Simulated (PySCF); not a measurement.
CH, charge +1, singlet, at a GFN2-xTB geometry (a state made from the parent by changing its charge). Base run: M062X/6-31G (PySCF).

Here is a job for PySCF.
```python
from pyscf import gto, scf, dft, solvent

mol = gto.M(
    atom='''
C    -0.00000000   -0.00000000   -0.17147693
H     0.00000000    0.00000000    1.02886157
''',
    basis='6-31g',
    charge=1,
    verbose=3,
)

mf = dft.RKS(mol)
mf.xc = 'm062x'
mf.kernel()
mf.analyze()
```

Base: HOMO-LUMO gap (eV) 7.98.

A changed run: ΔE vs base (kJ/mol) -278.1; HOMO-LUMO gap (eV) 8.09.

Q: What was changed between the two runs?
A) model = IEF-PCM; solvent = chloroform
B) model = COSMO; solvent = dimethylsulfoxide
C) model = SS(V)PE; solvent = dimethylsulfoxide
D) model = IEF-PCM; solvent = dimethylsulfoxide
E) model = IEF-PCM; solvent = dimethylsulfoxide; lebedev_order = 41

A: A, model = IEF-PCM; solvent = chloroform

The base is the gas phase, so ΔE is the electrostatic part of solvation at a fixed geometry, without cavity and dispersion terms.
